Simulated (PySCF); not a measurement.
Gas-phase reaction: 4 InH3 + 3 C4H8 (1-butene) ⇌ 4 In(CH3)3

Energies from PySCF, thermal terms from the rigid-rotor harmonic-oscillator model, ideal gas at 1 bar. † marks an energy on the PBE0/def2-TZVP geometry and frequencies; other levels use their own. MP2 and CCSD(T) freeze the core. All species are closed-shell singlets. In: scalar-relativistic def2 core potential, no spin-orbit coupling. InH3: computed as isolated molecules; such fragments, hydroxides, amides, oligomers or adducts are transient or little studied in the gas. MP2 isn't extrapolated to the basis-set limit. CCSD(T) isn't extrapolated to the basis-set limit.

| level | ΔH°(298 K), kJ |
|---|---|
| CCSD(T)/def2-SVP† | -360 |
| HF/def2-TZVP† | … |
| M06-2X/def2-TZVP† | -531 |
| MP2/def2-SVP† | -432 |
| MP2/def2-TZVPP† | … |
| PBE/def2-SVP | -404 |
| PBE/def2-TZVP† | … |
| PBE0/def2-TZVP | -482 |
| r2SCAN/def2-TZVP† | … |
| ωB97M-V/def2-TZVP† | -465 |

Some entries are withheld; supply them.


- HF/def2-TZVP†, ΔH°(298 K), kJ: -303
- MP2/def2-TZVPP†, ΔH°(298 K), kJ: -601
- PBE/def2-TZVP†, ΔH°(298 K), kJ: -481
- r2SCAN/def2-TZVP†, ΔH°(298 K), kJ: -488
